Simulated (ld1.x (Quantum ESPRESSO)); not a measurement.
# Configuration tests for U (TM)

ld1.x (Quantum ESPRESSO) 7.5 input, shortened:

```
&input
   title='U', zed=92., rel=1, dft='PBE', iswitch=3,
   config='[Rn] 5f2 6d2 7s2 7p0'
 /
 &inputp
   pseudotype=2, tm=.true., lloc=0,
   nlcc=.true., new_core_ps=.true., rcore=1.60
 /
4
6P  2  1   6.00   0.00  2.60  2.60  0.0
6D  3  2   2.00   0.00  2.20  2.20  0.0
5F  4  3   2.00   0.00  1.80  1.80  0.0
6S  1  0   2.00   0.00  1.60  1.60  0.0
 &test
   configts(1)='5f2 6s2 6p6 6d2 7s2 7p0'
 /
```

Occupied shells without a wave of their own: 7s. They enter only through the test configuration that unscreens the potential, and ld1.x also counts them in the model core charge.

Energies are relative to the spin-unpolarised reference configuration 5f2 6s2 6p6 6d2 7s2 7p0; without spin polarisation the order of configurations can differ from experiment. Not all tests gave a result: 4 of 7 tests not solved or not reliable. Left out of the table: 5f3 6s2 6p6 6d1 7s2 7p0 (solver errors, printed error -1371 eV); 5f3 6s2 6p6 6d1 7s1 7p0 (solver errors, printed error -12.9 eV); 5f3 6s2 6p6 6d1 7s0 7p0 (solver errors, printed error -856 meV); 5f4 6s2 6p6 6d0 7s2 7p0 (solver errors, printed error -1365 eV).

ld1.x takes every shell without a wave as core, so the model core holds the 7s electrons as well and exchange and correlation see them twice. This cancels in the reference configuration, but the file is broken for other ones, and its errors say nothing about a proper core correction.

| valence configuration | charge | ΔE all-electron (eV) | error AE − PS (meV) |
| --- | --- | --- | --- |
| 5f2 6s2 6p6 6d0 7s0 7p0 | +4 | 67.417 | -1581 |
| 5f4 6s2 6p6 6d1 7s0 7p0 | +1 | 5.817 | -567 |
| 5f2 6s2 6p6 6d2 7s1 7p0 | +1 | 7.161 | -222 |

Levels in the configuration 5f2 6s2 6p6 6d2 7s1 7p0:

| level | all-electron (eV) | pseudo (eV) |
| --- | --- | --- |
| 5f | -12.544 | -12.734 |
| 6s | -56.849 | -57.027 |
| 6p | -31.517 | -31.678 |
| 6d | -8.884 | -9.063 |
| 7s | -9.836 | -10.190 |

These tests converged, but a pseudo level misses the all-electron one widely, so the file describes the atom poorly there or has found another state: 5f4 6s2 6p6 6d1 7s0 7p0: empty 7s by 5.3 eV.

The calculation behind this took 3 s on one thread (processor not recorded).
